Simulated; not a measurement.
Q: The mean radii <r> (bohr) of the occupied orbitals of an atom or ion are listed with their occupations. Method: scalar-relativistic Kohn-Sham, PBEsol, spin-polarised, spherical densities, finite nucleus; Fermi nuclear charge, rms radius of each element as measured or else 0.836 A^(1/3) + 0.57 fm; computed with a radial shooting solver on a logarithmic mesh with Libxc functionals.

| orbital | occ. | <r> |
|---|---|---|
| 1s down | 1 | 0.01260 |
| 1s up | 1 | 0.01260 |
| 2s up | 1 | 0.05286 |
| 2s down | 1 | 0.05286 |
| 2p up | 3 | 0.05000 |
| 2p down | 3 | 0.05000 |
| 3s up | 1 | 0.1365 |
| 3s down | 1 | 0.1365 |
| 3p up | 3 | 0.1420 |
| 3p down | 3 | 0.1420 |
| 3d up | 5 | 0.1295 |
| 3d down | 5 | 0.1295 |
| 4s up | 1 | 0.2939 |
| 4s down | 1 | 0.2940 |
| 4p up | 3 | 0.3189 |
| 4p down | 3 | 0.3189 |
| 4d up | 5 | 0.3299 |
| 4d down | 5 | 0.3298 |
| 4f up | 7 | 0.3215 |
| 4f down | 7 | 0.3214 |
| 5s up | 1 | 0.6016 |
| 5s down | 1 | 0.6002 |
| 5p up | 3 | 0.6798 |
| 5p down | 3 | 0.6779 |
| 5d up | 5 | 0.7868 |
| 5d down | 5 | 0.7847 |
| 6p up | 3 | 1.554 |
| 6p down | 3 | 1.581 |
| 5f up | 7 | 1.097 |
| 5f down | 1 | 1.116 |
| 7s up | 1 | 2.838 |
| 7s down | 1 | 2.880 |

Name the element and its charge. Open shells, if any, are filled with parallel spins first.

A: Z = 97, berkelium, charge +3: Bk3+ in [Xe] 4f14 5d10 5f8 6p6 7s2. The 1s radius gives Z: for a bare nucleus <r> = (2 gamma + 1)/(2Z) with gamma = sqrt(1 - (Z/c)^2), 0.01244 bohr for Z = 97, and screening makes it slightly larger (0.01260 here). The occupations add up to 94, and the charge is Z minus that.

The run behind this needed 0.44 s (wall time) on one thread of Arm Neoverse N1. The host was shared with other jobs, which can slow a run.
